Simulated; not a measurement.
The numbers below are computed, except where a source is named.
Neutral barium, 56 electrons, occupied as [Xe] 6s1.75 7s0.25 (fractional occupations, a model configuration). Code: a radial shooting solver on a logarithmic mesh with Libxc functionals. Model: scalar-relativistic Kohn-Sham, PBEsol, spin-polarised, spherical densities, finite nucleus; open shells are filled with parallel spins first (spin-orbit coupling, left out, can overturn this in heavy ions); Fermi nuclear charge, rms radius 4.8378 fm.

Unscreened Slater integrals over Kohn-Sham orbitals (hartree). They are taken over the spin-up orbitals.

F0(7s,7s): 0.063839
F0(7s,6s): 0.079495
G0(7s,6s): 0.0026400
F0(7s,5p): 0.082618
G1(7s,5p): 0.0012107
F0(7s,5s): 0.082898
G0(7s,5s): 0.00068247
F0(6s,6s): 0.19384
F0(6s,5p): 0.24124
G1(6s,5p): 0.017817
F0(6s,5s): 0.24488
G0(6s,5s): 0.0094957
F0(5p,5p): 0.46950
F2(5p,5p): 0.25248
F0(5p,5s): 0.50391
G1(5p,5s): 0.33549
F0(5s,5s): 0.54933

Run time: the calculation behind this took 0.37 s (wall time) on one thread (processor not recorded).
